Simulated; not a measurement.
Consider the ligand exchange at the Si–C bond: `C=C[SiH2]N[SiH2]O` + H–F → `O[SiH2]N[SiH2]F` + ethylene.

Calculated with an electronic-structure code (gas phase, PBE0-D4/def2-TZVP geometries, no zero-point term in ΔE). CCSD(T)/CBS adds triple-zeta CCSD(T) − MP2 to the extrapolated MP2 energy (def2 sets, frozen cores). This one scheme is used for every species. Each species was taken in one conformer, which may not be the lowest.

`C=C[SiH2]N[SiH2]O`:

```xyz
15

C     0.835   -1.987   -0.284
C     1.320   -1.030   -1.073
Si    1.094    0.785   -0.724
N     0.168    1.062    0.708
Si   -1.544    1.123    0.852
O    -2.269   -0.321    1.182
H     0.279   -1.748    0.619
H     0.976   -3.043   -0.498
H     1.877   -1.330   -1.961
H     0.375    1.412   -1.865
H     2.431    1.424   -0.583
H     0.682    1.007    1.577
H    -1.909    1.972    2.007
H    -2.040    1.653   -0.443
H    -2.275   -0.978    0.485
```

H–F:

Cartesian coordinates in Å:
```
F 0.055 -0.342 0.303
H -0.055 0.342 -0.303
```

`O[SiH2]N[SiH2]F`:

Cartesian coordinates in Å:
```
O -1.307 0.686 -2.061
Si -1.265 0.183 -0.497
N 0.189 -0.656 -0.092
Si 1.363 -0.221 1.070
F 1.050 -0.832 2.516
H -0.626 1.293 -2.353
H -1.323 1.322 0.454
H -2.444 -0.703 -0.389
H 0.323 -1.553 -0.540
H 2.680 -0.769 0.673
H 1.361 1.250 1.219
```

`C=C`:

Cartesian coordinates in Å:
```
C 0.303 0.046 -0.586
C -0.303 -0.047 0.586
H -0.254 0.047 -1.517
H 1.382 0.126 -0.664
H 0.254 -0.047 1.517
H -1.382 -0.126 0.664
```

```json
{"level": "HF/def2-SVP", "ΔE (kJ/mol)": "-160.5"}
{"level": "CCSD/def2-TZVPP", "ΔE (kJ/mol)": "-150.3"}
```

(1) What does CCSD(T)/CBS give? (Best estimate.)

Largest T1 diagnostic among the species: 0.012.

## Answers

(1) The calculation gave: -145.6 kJ/mol. The listed levels differ from it by -14.9, -4.7 kJ/mol.

From BLYP to BHLYP (50 % exact exchange), in def2-TZVPP and without D4, ΔE moves by −3.3 kJ/mol. In def2-TZVPP, CCSD(T) changes the Hartree–Fock value by +30.0 kJ/mol (the triples alone add +4.7 kJ/mol) and MP2 changes it by +31.8 kJ/mol.

CCSD(T)/CBS has its own doubt, a few kJ/mol and more with outer-core shells, so smaller differences from it don't rank the levels.

Wall times of runs on species here (2 to 15 atoms): PBE0-D4/def2-TZVPP single point (4 runs), 0.15 to 4.6 s each on 2 to 4 threads, plus one NVIDIA H100 GPU for one of the runs; CCSD(T)/def2-SVP single point (4 runs), 0.15 to 6 s each on 2 to 4 threads, plus one NVIDIA H100 GPU for one of the runs; PBE0-D4/def2-TZVP relaxation (4 runs), 0.76 to 39 s each on 2 to 4 threads, plus one NVIDIA H100 GPU for one of the runs; PBE0-D4/def2-TZVP vibrational analysis (4 runs), 1.2 s to 3 min each on 2 to 4 threads, plus one NVIDIA H100 GPU for one of the runs. They ran on AMD EPYC 7R13 or Arm Neoverse V1 (where recorded). Some hosts and some GPUs were shared, so the times are rough. The program was a development build.
